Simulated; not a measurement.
Program: an electronic-structure code. Geometries: PBE0-D4/def2-TZVP. ΔE: electronic, gas phase. CCSD(T)/CBS is the MP2 limit (def2-TZVPP, def2-QZVPP) plus CCSD(T) − MP2 in def2-TZVPP, frozen cores. DFT in def2-TZVPP. B3LYP here is the variant with VWN-RPA as its local correlation; programs differ in this. For Br, Ge outer-core shells are correlated without core-valence functions, which leaves a few kJ/mol of doubt a bond. Scalar relativity is left out up to krypton. One conformer a species, not always the lowest.

Consider the redistribution: `B[CH](C)[GeH3]` + `FC[SiH2]CBr` → `BC[SiH2]CF` + `C[CH]([GeH3])Br`.

`B[CH](C)[GeH3]`:

Cartesian coordinates in Å:
```
B 1.312 -0.793 -0.252
C -0.144 -0.614 0.147
C -0.518 -0.103 1.529
Ge -0.388 0.834 -1.250
H 1.599 -1.418 -1.235
H 2.181 -0.228 0.353
H -0.828 -1.381 -0.225
H 0.150 0.701 1.847
H -0.426 -0.908 2.263
H -1.543 0.272 1.582
H -1.046 0.241 -2.502
H 0.940 1.502 -1.655
H -1.289 1.897 -0.601
```

`FC[SiH2]CBr`:

```xyz
11

F    -0.194   -2.190    0.234
C    -1.059   -1.103    0.341
Si   -0.364    0.347   -0.653
C     1.336    0.796    0.005
Br    1.182    1.406    1.847
H    -2.044   -1.410   -0.027
H    -1.157   -0.848    1.401
H    -0.232   -0.051   -2.081
H    -1.280    1.510   -0.531
H     1.806    1.605   -0.553
H     2.007   -0.063    0.017
```

`BC[SiH2]CF`:

```xyz
13

B    -1.251    1.308   -1.429
C     0.066    0.814   -0.821
Si   -0.364   -0.545    0.419
C     1.233   -1.133    1.255
F     1.886   -0.060    1.855
H    -1.893    2.159   -0.882
H    -1.694    0.803   -2.421
H     0.596    1.550   -0.209
H     0.751    0.338   -1.529
H    -1.300   -0.041    1.457
H    -0.970   -1.728   -0.250
H     1.918   -1.584    0.529
H     1.023   -1.880    2.028
```

`C[CH]([GeH3])Br`:

Z-matrix (Å, degrees):
```
C
C 1 1.511
H 1 1.095 2 109.5
H 1 1.092 2 111.5 3 119.6
H 1 1.092 2 111.4 3 -119.6
Ge 2 1.971 1 114.0 3 -61.4
Br 2 1.961 1 110.2 3 177.5
H 2 1.090 1 111.1 3 62.7
H 6 1.535 2 108.4 1 -59.8
H 6 1.542 2 108.5 1 59.1
H 6 1.534 2 109.8 1 179.1
```

```
             level  ΔE (kJ/mol)  difference from CCSD(T)/CBS
            PBE-D4         -6.4                          4.0
         r2SCAN-D4        -10.4                          0.0
           PBE0-D4         -7.8                          2.6
          B3LYP-D4         -9.7                          0.7
           ωB97X-V        -11.5                         -1.1
           ωB97M-V         -9.3                          1.1
            B2PLYP        -11.7                         -1.3
              PBE0         -8.9                          1.5
     HF/def2-TZVPP        -19.5                         -9.1
SCS-MP2/def2-TZVPP        -12.0                         -1.6
   CCSD/def2-TZVPP        -11.0                         -0.6
     HF/def2-QZVPP        -19.8                         -9.4
    MP2/def2-QZVPP        -11.3                         -0.9
SCS-MP2/def2-QZVPP        -12.6                         -2.2
      HF/CBS(def2)        -19.8                         -9.4
     MP2/CBS(def2)        -11.5                         -1.1
       CCSD(T)/CBS        -10.4                            0
```

Largest T1 diagnostic among the species: 0.011.

In def2-TZVPP, CCSD(T) changes the Hartree–Fock value by +9.8 kJ/mol (the triples alone add +1.2 kJ/mol) and MP2 changes it by +8.6 kJ/mol.

CCSD(T)/CBS has its own doubt, a few kJ/mol and more with outer-core shells, so smaller differences from it don't rank the levels.

Wall-clock times of runs on species here (11 to 13 atoms): PBE-D4/def2-TZVPP single point (4 runs), 2.8 to 4.2 s each on 2 to 4 threads; r2SCAN-D4/def2-TZVPP single point (4 runs), 5.5 to 8 s each on 2 to 4 threads; B97M-V/def2-TZVPP single point, 10 s on 4 threads; wB97M-V/def2-TZVPP single point (4 runs), 11 to 20 s each on 2 to 4 threads; PBE0-D4/def2-TZVP relaxation (4 runs), 5.5 to 43 s each on 2 to 4 threads, plus one NVIDIA H100 GPU for 2 of the runs; PBE0-D4/def2-TZVP vibrational analysis, 2.5 min on 4 threads. They ran on various AMD EPYC and Arm Neoverse processors. The hosts and some GPUs were shared with other jobs. The program was a development build.
